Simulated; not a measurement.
All-electron atom: neutral californium in [Rn] 5f10 7s2. Calculated with a radial shooting solver on a logarithmic mesh with Libxc functionals: Dirac Kohn-Sham, PBE, spin-unpolarised, spherical densities, finite nucleus; open shells are shared between the two j in proportion to 2j + 1; Fermi nuclear charge, rms radius 5.84 fm (estimated from 0.836 A^(1/3) + 0.57 fm).

Normalised radial functions P(r) = r R(r) (large component), r in bohr:

r,6p3/2
0.0005125,0.0004
0.0008416,0.0011
0.001393,0.0027
0.002288,0.0065
0.003787,0.0155
0.006219,0.0345
0.01029,0.0713
0.0169,0.1253
0.02798,0.1640
0.04595,0.0914
0.07606,-0.1377
0.1249,-0.1838
0.2068,0.2300
0.3395,0.1039
0.562,-0.4602
0.9229,0.2688
1.528,0.8899
2.509,0.4721
4.153,0.0806
6.819,0.0034
11.29,0.0000
18.54,0.0000

6p3/2: eigenvalue -21.257 eV, 4 radial nodes at r = 0.0576, 0.161, 0.365, 0.816 bohr, <r> = 1.74 bohr, 90 % of the charge inside 2.55 bohr.

Timing: the calculation behind this needed 0.25 s (wall time) on one thread (processor not recorded).
